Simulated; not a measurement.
All-electron atom: Cu II in [Ar] 3d10. All-electron calculation, non-relativistic Kohn-Sham, LDA (Slater exchange, Perdew-Wang correlation), spin-unpolarised, spherical densities, point nucleus. Program: a radial shooting solver on a logarithmic mesh with Libxc functionals.

Local quantities along the radius. ELF = 1/(1 + alpha^2) is the electron localisation function; alpha = (tau - tau_W)/tau_unif compares the Pauli kinetic energy density with that of the uniform gas.

```
   r/bohr * ELF (the largest magnitude, 1, reaches the edge; | marks zero)
  0.00173 |                                                      *
 0.002289 |                                                      *
 0.003029 |                                                      *
 0.004008 |                                                      *
 0.005303 |                                                      *
 0.007016 |                                                      *
 0.009284 |                                                      *
  0.01219 |                                                      *
  0.01612 |                                                      *
  0.02133 |                                                      *
  0.02823 |                                                     *
  0.03735 |                                                   *
  0.04941 |                                         *
  0.06538 |                      *
  0.08651 |               *
   0.1145 |                         *
   0.1514 |                                        *
   0.2004 |                                           *
   0.2651 |                             *
    0.348 |           *
   0.4605 |                      *
   0.6093 |                                       *
   0.8061 |                                         *
    1.067 |                               *
    1.411 |                *
    1.867 |      *
    2.471 | *
    3.269 |*
    4.325 *
    5.723 *
```

On this mesh the ELF has minima near r = 0.087, 0.35 bohr, which separate the shells, and maxima near 0.17 (0.80), 0.70 (0.77).

Self-consistent cycle (total energy in hartree, residual of the potential): 1: -1633.371980, 5e+00; 2: -1636.654115, 2e+00; 3: -1637.336778, 8e-01; 4: -1637.044573, 1e+00; 5: -1637.374497, 6e-01; 6: -1637.471545, 7e-02; 7: -1637.471867, 7e-02; 8: -1637.473138, 6e-03; 9: -1637.473148, 1e-03; 10: -1637.473149, 1e-04; 11: -1637.473149, 1e-04; 12: -1637.473149, 1e-05; 13: -1637.473149, 2e-07; 14: -1637.473149, 3e-08; 15: -1637.473149, 1e-08; 16: -1637.473149, 4e-09.

Cost: the run behind this took 0.1 s on one thread (processor not recorded).
